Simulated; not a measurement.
Cost and result up the ladder for (OMe)2Zr(OSiH2)2O (C₂H₁₀O₅Si₂Zr) (20 atoms). The state is a singlet with charge 0. Geometry: PBE-D4/def2-SVP.

```xyz
20

Zr    0.379    0.076   -0.079
O     1.826   -0.765    0.893
C     2.866   -1.374    1.595
O     0.983    1.301   -1.451
C     1.433    2.178   -2.438
O    -0.896    0.954    1.155
Si   -2.510    0.702    1.524
O    -3.087   -0.581    0.608
Si   -2.478   -1.638   -0.544
O    -0.866   -1.274   -0.821
H     2.616   -1.468    2.677
H     3.808   -0.784    1.513
H     3.070   -2.397    1.204
H     1.157    1.813   -3.454
H     0.984    3.189   -2.309
H     2.541    2.290   -2.406
H    -2.652    0.353    2.977
H    -3.308    1.927    1.186
H    -3.263   -1.467   -1.811
H    -2.601   -3.038   -0.020
```

The program on 2 threads of AMD EPYC 7R13 on a shared host and a share (18 GiB) of an NVIDIA H100 80GB HBM3. Times are rough, and most runs start from the orbitals of an earlier one. PBE0-D4/def2-TZVP serves as the yardstick here, not as an exact answer. Differences are given only for rows in sets of like size (and for xTB, whose basis is part of the method), since another set adds its own error. Binding counts from free atoms at the same level (Zr triplet, O triplet, C triplet, Si triplet, H doublet; other spins of the atoms weren't run), without zero-point energy or a counterpoise term.

In the def2 sets Zr takes a core potential; there is no spin–orbit coupling. B3LYP takes the VWN-RPA correlation. Correlated methods freeze 17 core orbitals; core or outer-core shells of Zr are correlated, in sets that lack core-valence functions.

Correlated methods converge slowly with the basis.

```csv
level,functions,wall time,binding energy per atom (eV),difference from PBE0-D4/def2-TZVP (eV)
PBE0-D4/def2-SVP,215,2.2 s,4.38,–
HF/def2-TZVP,391,2.2 s,3.19,-1.17
B3LYP-D4/def2-TZVP,391,2.9 s,4.39,0.03
PBE0-D4/def2-TZVP (with forces),391,3.7 s,4.36,0.00
CCSD(T)/def2-TZVP,391,42 s,4.27,-0.09
```
